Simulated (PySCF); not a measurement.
The aim was a calculation of BeCl$_{2}$, charge -1, doublet, at a GFN2-xTB geometry (such geometries of metal compounds can be far from the true shape) (a state made from the parent by changing its charge; the spin is typed, not shown lowest) with M062X/def2-SVP, TDA in PySCF.

Here is a job for PySCF.
```python
from pyscf import gto, scf, dft, tdscf

mol = gto.M(
    atom='''
Be    0.628529   -0.526289    0.534180
Cl    1.134017    0.352389   -1.197977
Cl   -1.281906   -0.228557    1.072288
''',
    basis='def2-svp',
    charge=-1,
    spin=1,
    verbose=4,
)

mf = dft.UKS(mol)
mf.xc = 'm062x'
mf.kernel()
td = mf.TDDFT_TDA()
td.nstates = 5
td.kernel()
td.analyze()
```

The log (banner, timings and long lists left out):

```
DIIS = <class 'pyscf.scf.diis.CDIIS'>
diis_start_cycle = 1
diis_space = 8
diis_damp = 0
SCF conv_tol = 1e-09
SCF conv_tol_grad = None
SCF max_cycles = 50
direct_scf = True
direct_scf_tol = 1e-13
number electrons alpha = 20  beta = 19
XC library pyscf.dft.libxc version 7.1.2
    S. Lehtola, C. Steigemann, M. J. T. Oliveira, and M. A. L. Marques,  SoftwareX 7, 1–5 (2018)
XC functionals = m062x
    Y. Zhao and D. G. Truhlar,  Theor. Chem. Acc. 120, 215 (2008)
    Y. Zhao and D. G. Truhlar,  Theor. Chem. Acc. 120, 215 (2008)
radial grids:
    Treutler-Ahlrichs [JCP 102, 346 (1995); DOI:10.1063/1.469408] (M4) radial grids

becke partition: Becke, JCP 88, 2547 (1988); DOI:10.1063/1.454033
pruning grids: <function nwchem_prune>
grids dens level: 3
symmetrized grids: False
atomic radii adjust function: <function treutler_atomic_radii_adjust>
small_rho_cutoff = 0
Set gradient conv threshold to 3.16228e-05
tot grids = 51488
init E= -934.891495531784

cycle= 1 E= -934.913620245398  delta_E= -0.0221  |g|= 0.24  |ddm|= 1.27
cycle= 2 E= -934.940193779352  delta_E= -0.0266  |g|= 0.18  |ddm|= 0.652
cycle= 3 E= -934.958804930669  delta_E= -0.0186  |g|= 0.0169  |ddm|= 0.256
cycle= 4 E= -934.959358302728  delta_E= -0.000553  |g|= 0.00776  |ddm|= 0.0704
cycle= 5 E= -934.959434282266  delta_E= -7.6e-05  |g|= 0.00131  |ddm|= 0.0268
cycle= 6 E= -934.959438484521  delta_E= -4.2e-06  |g|= 0.000215  |ddm|= 0.00802
cycle= 7 E= -934.959438575535  delta_E= -9.1e-08  |g|= 5.29e-05  |ddm|= 0.00104
cycle= 8 E= -934.959438579327  delta_E= -3.79e-09  |g|= 1.42e-05  |ddm|= 0.000171
cycle= 9 E= -934.959438579598  delta_E= -2.71e-10  |g|= 3.2e-06  |ddm|= 4.92e-05
Extra cycle  E= -934.95943857962  delta_E= -2.21e-11  |g|= 1.54e-06  |ddm|= 1.43e-05
converged SCF energy = -934.95943857962  <S^2> = 0.7521075  2S+1 = 2.0021064
Traceback (most recent call last):
  File "input.py", line 18, in <module>
  File "site-packages/pyscf/scf/hf.py", line 1813, in __getattr__
AttributeError: 'UKS' object has no attribute 'TDDFT_TDA'
```

Question: Find the mistake and give the fix.

Answer: The class name is misspelt. The run stops with an error: `AttributeError: 'UKS' object has no attribute 'TDDFT_TDA'`. Mend: TDA.
```diff
 mf.kernel()
-td = mf.TDDFT_TDA()
+td = mf.TDA()
 td.nstates = 5
```
The mended run converges to -934.95944 Eh.
